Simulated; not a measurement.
Reaction (redistribution): `C[O][Y]([NH2])[NH2]` + `[CH3][Hf]([Cl])([Cl])[Cl]` → `[CH3][Y]([NH2])[NH2]` + `C[O][Hf]([Cl])([Cl])[Cl]`

Isolated molecules relaxed with PBE0-D4/def2-TZVP; ΔE leaves out vibrations. CBS: MP2 limit from def2 TZ/QZ plus the TZ coupled-cluster correction, frozen cores. Functionals use def2-TZVPP. B3LYP here is the variant with VWN-RPA as its local correlation; programs differ in this. def2 core potentials past Kr. For Hf, Y outer-core shells are correlated without core-valence functions, which leaves a few kJ/mol of doubt a bond. One conformer a species, not always the lowest.

```
        level  ΔE (eV)
      ωB97M-V     0.06
        B3LYP     0.07
  HF/def2-SVP     0.10
HF/def2-QZVPP     0.03
```

Task: What does CCSD(T)/CBS give? (Best estimate.)

Result: Computed: +0.09 eV. The listed levels differ from it by -0.03, -0.02, 0.01, -0.06 eV.

Largest T1 diagnostic among the species: 0.014.

At CCSD(T), def2-SVP lies +0.08 eV from the extrapolated value and def2-TZVPP −0.05 eV. In def2-TZVPP, CCSD(T) changes the Hartree–Fock value by +0.03 eV (the triples alone add −0.00 eV) and MP2 changes it by +0.05 eV.

CCSD(T)/CBS has its own doubt, a few kJ/mol and more with outer-core shells, so smaller differences from it don't rank the levels.

Wall-clock times of runs on species here (8 to 12 atoms): PBE0-D4/def2-TZVPP single point (4 runs), 2.6 to 13 s each on 2 to 4 threads; CCSD(T)/def2-TZVPP single point (4 runs), 10 s to 13 min each on 2 to 4 threads, plus one NVIDIA H100 GPU for one of the runs. They ran on various AMD EPYC and Arm Neoverse processors (where recorded). Some hosts and some GPUs were shared, and the program was a development build.
